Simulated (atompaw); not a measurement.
## Scattering properties, PAW (atompaw) potential for Ni

```json
{
 "Element": "nickel",
 "Generator": "atompaw 4.2.0.5",
 "Type": "PAW",
 "Functional": "PBE",
 "Relativity": "scalar-relativistic",
 "Frozen core": "[Ne]",
 "Valence charge": "18",
 "Reference configuration": "3s2 3p6 3d8 4s2 4p0",
 "Partial waves": "3s (bound): rc 0.95 bohr; 4s (bound): rc 1.15 bohr; 3p (bound): rc 0.85 bohr; 4p (bound, empty): rc 1.10 bohr; 3d (bound): rc 1.65 bohr; 3d channel at 0.15 Ry: rc 1.65 bohr",
 "Local potential": "troulliermartins scheme with l = 3 at 1 Ry, radius 1.45 bohr",
 "Core correction": "smooth core density matched at 1.60 bohr",
 "Augmentation charge": "sinc compensation charge, radius 1.60 bohr; PAW radius 1.65 bohr; waves and projectors: custom polynom2 7 10 vanderbiltortho"
}
```

The phase is arctan(r·u′/u) with u = r·R(r), unwrapped; energies in Ry, scanned from -10 to 5 Ry. A pole is an energy at which the radial function vanishes at the test radius. The pseudo phase is shifted by a multiple of π to meet the all-electron one at the reference energy, and phase errors are pseudo minus all-electron; the curves can meet again beyond the range given. Levels narrower than the energy grid can be missing from the lists of poles.

| channel | radius (bohr) | reference energy (Ry) | poles, all-electron | poles, pseudo | unbroken range about the reference energy with phases within 0.05 rad | phase error 1 Ry above the reference energy (rad) |
| --- | --- | --- | --- | --- | --- | --- |
| s | 1.66 | -0.41 | -7.98 | -7.98 | the whole range | -0.001 |
| p | 1.66 | -0.09 | -4.96 | -4.96, 2.96 | below 1.6 | -0.005 |
| d | 1.66 | -0.65 | 0.03 | 0.03 | below 4.0 | +0.000 |

A Bessel basis up to 400 Ry misses an occupied level by 1.04 Ry, so cutoffs and ghosts were not judged.

Phases in the p channel:

```csv
E (Ry),all-electron,pseudo
-10.00,1.358,1.358
-9.76,1.355,1.354
-9.52,1.351,1.350
-9.28,1.346,1.346
-9.04,1.341,1.341
-8.80,1.336,1.336
-8.56,1.331,1.330
-8.32,1.325,1.324
-8.08,1.317,1.317
-7.84,1.310,1.309
-7.60,1.300,1.299
-7.36,1.289,1.288
-7.12,1.276,1.275
-6.88,1.259,1.258
-6.64,1.236,1.235
-6.40,1.203,1.202
-6.16,1.151,1.149
-5.92,1.048,1.046
-5.68,0.762,0.759
-5.44,-0.489,-0.489
-5.20,-1.365,-1.365
-4.96,-1.569,-1.569
-4.72,-1.653,-1.653
-4.48,-1.700,-1.701
-4.24,-1.732,-1.733
-4.00,-1.756,-1.757
-3.76,-1.775,-1.776
-3.52,-1.792,-1.793
-3.28,-1.807,-1.808
-3.04,-1.822,-1.823
-2.80,-1.836,-1.837
-2.56,-1.850,-1.851
-2.32,-1.864,-1.865
-2.08,-1.879,-1.880
-1.84,-1.894,-1.895
-1.60,-1.911,-1.912
-1.36,-1.929,-1.929
-1.12,-1.948,-1.948
-0.88,-1.969,-1.970
-0.64,-1.993,-1.993
-0.40,-2.019,-2.019
-0.16,-2.050,-2.050
0.08,-2.084,-2.084
0.32,-2.124,-2.124
0.56,-2.171,-2.172
0.80,-2.226,-2.229
1.04,-2.292,-2.300
1.28,-2.373,-2.389
1.52,-2.471,-2.505
1.76,-2.592,-2.661
2.00,-2.740,-2.877
2.24,-2.915,-3.186
2.48,-3.112,-3.616
2.72,-3.321,-4.151
2.96,-3.524,-4.717
3.20,-3.706,-5.271
3.44,-3.862,-5.800
3.68,-3.990,-6.255
3.92,-4.095,-6.601
4.16,-4.180,-6.849
4.40,-4.250,-7.028
4.64,-4.308,-7.160
4.88,-4.357,-7.261
```

Time and hardware: the atompaw run behind this needed 7.9 s of wall time on one thread (processor not recorded).
